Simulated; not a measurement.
Computed with an electronic-structure code on PBE0-D4/def2-TZVP structures; ΔE is electronic, products minus reactants. CCSD(T)/CBS is the MP2 limit (def2-TZVPP, def2-QZVPP) plus CCSD(T) − MP2 in def2-TZVPP, frozen cores. DFT in def2-TZVPP. B3LYP here is the variant with VWN-RPA as its local correlation; programs differ in this. One conformer a species, not always the lowest.

Reaction (formal exchange of groups at a B–C bond): `CBCN` + `CO[SiH2]F` → `CBO[SiH2]F` + `CCN`

| level | ΔE (eV) | difference from CCSD(T)/CBS |
| --- | --- | --- |
| PBE-D4 | -1.95 | 0.12 |
| r2SCAN-D4 | -2.03 | 0.04 |
| PBE0-D4 | -1.99 | 0.08 |
| B3LYP-D4 | -2.01 | 0.06 |
| ωB97X-V | -1.99 | 0.08 |
| B2PLYP | -2.06 | 0.01 |
| B3LYP | -2.01 | 0.06 |
| MP2/def2-TZVPP | -2.12 | -0.05 |
| SCS-MP2/def2-TZVPP | -2.09 | -0.02 |
| CCSD/def2-TZVPP | -2.07 | 0.00 |
| CCSD(T)/def2-TZVPP | -2.08 | -0.01 |
| HF/def2-QZVPP | -2.08 | -0.01 |
| MP2/def2-QZVPP | -2.12 | -0.05 |
| SCS-MP2/def2-QZVPP | -2.09 | -0.02 |
| HF/CBS(def2) | -2.08 | -0.01 |
| CCSD/CBS(def2) | -2.07 | 0.00 |
| CCSD(T)/CBS | -2.07 | 0 |

Largest T1 diagnostic among the species: 0.012.

From PBE to PBE0 (25 % exact exchange), in def2-TZVPP and without D4, ΔE moves by −0.04 eV.

CCSD(T)/CBS has its own doubt, a few kJ/mol and more with outer-core shells, so smaller differences from it don't rank the levels.

Wall-clock times of runs on species here (9 to 12 atoms): PBE-D4/def2-TZVPP single point (4 runs), 1.2 to 3.4 s each on 2 to 4 threads; PBE0-D4/def2-TZVP vibrational analysis (3 runs), 47 s to 3.1 min each on 2 threads. The processor was Arm Neoverse V1 (where recorded). Some hosts were shared, and the program was a development build.
